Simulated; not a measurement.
All-electron atom: Cm XXX in [Kr] 4d10 4f14 5s2 5p5.

All-electron calculation, Dirac Kohn-Sham, PBE, spin-unpolarised, spherical densities, finite nucleus; open shells fill j = l - 1/2 first; Fermi nuclear charge, rms radius 5.8153 fm. Program: a radial shooting solver on a logarithmic mesh with Libxc functionals.

Energy parts (eV):
total: -843232.73
kinetic: 1058707.35
electron-nucleus: -2144376.14
Hartree: 255658.14
exchange-correlation: -13222.08

Orbitals (lengths in bohr, moments of r in powers of bohr):
orbital  occ.  eigenvalue (eV)      <r^2>
1s1/2       2        -129180.2  0.0002319
2s1/2       2        -25187.53   0.003389
2p1/2       2        -24383.46   0.002308
2p3/2       4        -19642.88   0.003467
3s1/2       2        -7037.655    0.02191
3p1/2       2        -6664.933    0.01956
3p3/2       4        -5557.651    0.02560
3d3/2       4        -4966.275    0.01908
3d5/2       6        -4746.764    0.02067
4s1/2       2        -2405.851    0.09967
4p1/2       2        -2233.977    0.09856
4p3/2       4        -1934.476     0.1239
4d3/2       4        -1660.752     0.1209
4d5/2       6        -1605.802     0.1286
4f5/2       6        -1246.229     0.1161
4f7/2       8        -1231.037     0.1195
5s1/2       2        -1087.902     0.3725
5p1/2       2        -1014.283     0.3889
5p3/2       3        -922.9335     0.4655

The highest occupied level is 5p3/2 at -922.93 eV. For comparison, the ionisation energy in NIST's Atomic Spectra Database is 950 eV (theoretical). In exact Kohn-Sham theory the highest level is minus the ionisation energy, but local and semilocal functionals leave it too shallow, through self-interaction and a potential that decays too fast; potentials with the right tail come closer. The density falls to 0.001 e/bohr^3 at r = 1.42 bohr.

Beside tabulated values, note that spin-unpolarised runs miss the spin-polarisation part of the exchange energy of open shells.

Time and hardware: the run behind this took 0.12 s on one thread (processor not recorded).
